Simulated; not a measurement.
Harmonic frequencies (cm⁻¹) at PBE0-D4/def2-TZVP from the program: 38, 67, 86, 209, 265, 490, 522, 549, 590, 621, 746, 788, 801, 903, 952, 1118, 1949, 1961, 2233, 2243, 2710.

Each molecule was computed in one conformer, which needn't be the lowest.

(1) Which molecule is it?
A. `O[SiH]([AlH2])S`
B. `[AlH2][O][SiH2]S`
C. `[CH2]1[SiH2][S][GeH2]1`
D. `[BH2][SnH2][C]#C`

Answers

(1) B.

Wall-clock times of runs on species here: PBE0-D4/def2-TZVP vibrational analysis (4 runs), 1.7 to 2.3 min each. They ran on 2 to 4 threads of Arm Neoverse V2 (where recorded). Some shared hosts; development build.
